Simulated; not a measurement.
CH5BSSi, SMILES `BC([SiH3])=S`. Total charge 0; spin multiplicity 1.

```xyz
9

B     0.932    0.106   -1.465
C     0.398    0.146   -0.021
Si   -1.036   -0.200    1.121
S     1.883    0.747    0.290
H     0.664    1.012   -2.200
H     1.381   -0.922   -1.882
H    -0.692    0.170    2.514
H    -1.339   -1.649    1.014
H    -2.191    0.592    0.628
```

Task: What are the harmonic wavenumbers in cm⁻¹ at PBE0-D4/def2-TZVP (finite differences of forces, unscaled)? (Best estimate.)

Result: the program gave: 85, 169, 221, 279, 512, 581, 638, 694, 815, 892, 898, 926, 937, 999, 1152, 1243, 2234, 2243, 2253, 2558, 2642.

Task: Is this a minimum?

Result: Yes, all 21 modes are real.

Task: Give the ideal-gas thermochemistry at 298.15 K and 1 bar (rigid rotor, harmonic oscillator; point group Cs, symmetry number 1).

Result: Zero-point energy 137.4 kJ/mol; H(298) − E = 156.1 kJ/mol; entropy 325.9 J/(mol·K), of which translation 164.7, rotation 109.3, vibration 51.9; G(298) − E = 58.9 kJ/mol. Modes under 100 cm⁻¹ are hindered rotations or soft bends, so the harmonic entropy is rough.

Wall times of runs on this molecule (9 atoms): PBE0-D4/def2-TZVP relaxation, 41 s; PBE0-D4/def2-TZVP vibrational analysis, 2.5 min. They ran on 2 threads of Arm Neoverse V1. The hosts were shared with other jobs. The program was a development build.
